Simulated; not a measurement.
Start from `BB[SiH2]C` and change one atom or group to get `C#CB[SiH2]C`.

PBE0-D4/def2-TZVP geometries, multiplicity 1. Each molecule was computed in one conformer, which needn't be the lowest.

```json
{"property": "LUMO energy (B3LYP/def2-TZVPP) / eV", "`BB[SiH2]C`": "-2.20"}
{"property": "size of the dipole moment (ωB97M-V/def2-TZVPP) / D", "`BB[SiH2]C`": "0.98"}
{"property": "HOMO energy (ωB97M-V/def2-TZVPP) / eV", "`BB[SiH2]C`": "-9.83"}
{"property": "HOMO–LUMO gap (B3LYP/def2-TZVPP) / eV", "`BB[SiH2]C`": "5.30"}
{"property": "size of the dipole moment (PBE/def2-TZVPP) / D", "`BB[SiH2]C`": "1.15"}
{"property": "HOMO energy (B3LYP/def2-TZVPP) / eV", "`BB[SiH2]C`": "-7.49"}
```

What does the change do to each property? (Best estimate.)

The program gave:
```tsv
property	`C#CB[SiH2]C`	shift
LUMO energy (B3LYP/def2-TZVPP) / eV	-2.79	-0.59
size of the dipole moment (ωB97M-V/def2-TZVPP) / D	1.57	0.59
HOMO energy (ωB97M-V/def2-TZVPP) / eV	-9.61	0.22
HOMO–LUMO gap (B3LYP/def2-TZVPP) / eV	4.50	-0.80
size of the dipole moment (PBE/def2-TZVPP) / D	1.60	0.45
HOMO energy (B3LYP/def2-TZVPP) / eV	-7.28	0.21
```

With PBE0 the HOMO rises by 0.20 eV and the LUMO falls by 0.60 eV, so the gap narrows by about 0.80 eV. PBE moves the HOMO by 0.17 eV and ωB97M-V by 0.22 eV. Dipoles are sizes alone; their direction can turn.

B3LYP here is the variant with VWN-RPA as its local correlation; programs differ in this.

Wall times of runs on species here (12 atoms): PBE0-D4/def2-TZVPP single point (2 runs), 2.3 to 4.3 s each on 2 to 4 threads; wB97M-V/def2-TZVPP single point (2 runs), 7.5 to 18 s each on 2 to 4 threads; PBE0-D4/def2-TZVP relaxation (2 runs), 42 s to 1.8 min each on 2 to 4 threads; PBE0-D4/def2-TZVP vibrational analysis, 3.5 min on 2 threads. They ran on AMD EPYC 7B13 or Arm Neoverse V1. The hosts were shared, so the times are rough. The program was a development build.
